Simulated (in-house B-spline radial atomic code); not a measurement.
RPA and G0W0 for Fl III (Fl2+), [Rn] 5f14 6d10 7s2, as one setting changes: the highest l of the empty states. Start: Hartree-Fock. A dash marks a level of low quasi-particle weight. Computed with an all-electron radial atomic-structure program (B-spline basis): all electrons, scalar-relativistic (spin-free one-electron X2C), finite nucleus, each spin shell either full or empty, empty states to the listed l with an (l + 1/2)⁻⁴ tail; G0W0 by contour deformation at full frequency.

The configuration is carried over from the isoelectronic series.

Without the two-electron picture change, the correlation of inner shells comes somewhat too large for so heavy an element.

| highest l of the empty states | RPA summed (Eh) | RPA extrapolated (Eh) | G0W0 level (eV) |
| --- | --- | --- | --- |
| 5 | -8.6845 | -10.567 | 7s -35.70 |
| 6 | ? | ? | ? |
| 7 | -9.7834 | -10.582 | 7s -35.70 |
| 8 | -10.011 | -10.553 | 7s -35.69 |
| 9 | -10.148 | -10.517 | 7s -35.69 |
| 10 | ? | ? | ? |
| 11 | -10.288 | -10.471 | 7s -35.69 |

What belongs in the row for 10?

RPA summed (Eh): -10.233; RPA extrapolated (Eh): -10.491; G0W0 level (eV): 7s -35.69.

What belongs in the row for 6?

RPA summed (Eh): -9.3925; RPA extrapolated (Eh): -10.608; G0W0 level (eV): 7s -35.70.

Time and hardware: 7 timed runs behind this needed 7.5 to 14 s of wall time each (median 11 s), on one thread (processor not recorded).
